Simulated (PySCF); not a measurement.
Members of one series of related molecules.

All values: CAM-B3LYP/def2-SVPD (PySCF) at PBE0-D3(BJ)/def2-SVP geometries, gas phase, one conformer each. Core orbitals are frozen in the response; Δα² is half the sum of the squared differences of the principal polarisabilities. Atoms past krypton carry effective core potentials. The calculation is non-relativistic apart from the core potentials, for arsenic too.

Task: Rank by vertical ionisation energy (ΔSCF), highest first.
A. `[O+]#[C-]->[Pd](<-[AsH3])(<-[AsH3])<-[AsH3]` (Pd(AsH3)3(CO))
B. `[O+]#[C-]->[Pd](<-[AsH3])(<-[AsH3])<-[C-]#[O+]` (Pd(AsH3)2(CO)2)
C. `[O+]#[C-]->[Pd](<-[AsH3])(<-[C-]#[O+])<-[C-]#[O+]` (Pd(AsH3)(CO)3)

Result: C (8.53 eV), B (7.95 eV), A (7.50 eV).

Task: Rank by mean static polarisability, highest first.
A. Pd(AsH3)4, `[AsH3]->[Pd](<-[AsH3])(<-[AsH3])<-[AsH3]`
B. Pd(AsH3)3(CO), `[O+]#[C-]->[Pd](<-[AsH3])(<-[AsH3])<-[AsH3]`
C. Pd(AsH3)2(CO)2, `[O+]#[C-]->[Pd](<-[AsH3])(<-[AsH3])<-[C-]#[O+]`
D. Pd(AsH3)(CO)3, `[O+]#[C-]->[Pd](<-[AsH3])(<-[C-]#[O+])<-[C-]#[O+]`

Result: A (26.86 Å³), B (23.39 Å³), C (20.12 Å³), D (16.89 Å³).

All values together:

```tsv
SMILES	formula	μ (D)	HOMO (eV)	LUMO (eV)	α (Å³)	Δα (Å³)	electrons	α per electron (Å³)	ΔSCF removal energy (eV)
[O+]#[C-]->[Pd](<-[AsH3])(<-[AsH3])<-[C-]#[O+]	C2H6As2O2Pd	3.11	-7.68	-0.02	20.12	0.81	146	0.138	7.95
[O+]#[C-]->[Pd](<-[AsH3])(<-[C-]#[O+])<-[C-]#[O+]	C3H3AsO3Pd	2.59	-8.14	-0.40	16.89	0.88	124	0.136	8.53
[O+]#[C-]->[Pd](<-[AsH3])(<-[AsH3])<-[AsH3]	CH9As3OPd	2.93	-7.26	0.49	23.39	0.27	168	0.139	7.50
[AsH3]->[Pd](<-[AsH3])(<-[AsH3])<-[AsH3]	As4H12Pd	0.05	-6.78	0.63	26.86	0.23	190	0.141	–
```

A dash marks a removal energy that wasn't run or isn't settled.

Cost: 4 timed runs behind this (TDDFT CAM-B3LYP/def2-SVPD; inputs of 11 to 17 atoms) took 4.3 to 10 min of wall time each, on one thread of various AMD EPYC, Arm Neoverse and Intel Xeon processors. The hosts were shared, so the times are rough.
